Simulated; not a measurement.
Trial structure: [B2HO2]+ (intended: SMILES O=BB=[OH+]), positions of B2 and O4 exchanged.

```xyz
5

O      2.5514     0.0628    -0.4523
B     -1.3901    -0.0233     0.2431
B     -0.2108    -0.0209     0.0487
O      1.3951     0.0222    -0.2349
H     -2.3455    -0.0407     0.3954
```
Charge +1, spin multiplicity 1.

Q: What does the optimisation end at, by PBE/def2-TZVP, restricted as run?

A: After 8 energy evaluations the energy has fallen by 153.2 kcal/mol and it keeps the bonding that the shown geometry already has, which is not the intended one, SMILES B=B[O+]=O. The end point (C∞v): minimum.

Final geometry:
```xyz
5

O      2.5755     0.0507    -0.4444
B     -1.4338    -0.0282     0.2474
B      0.1160     0.0023    -0.0200
O      1.3394     0.0264    -0.2311
H     -2.5969    -0.0511     0.4481
```

Another start of this set ends 162.2 kcal/mol lower at this level (the intended structure, SMILES O=BB=[OH+]; C∞v). Bonds are judged by distance (1.2 times the sum of covalent radii, 1.32 for bridging hydrogen, 1.5 where pieces are held stiffly; atoms across a flat four-ring of two O, N, S or halogen bridges, and doubly bridged s-block atoms, are not joined).
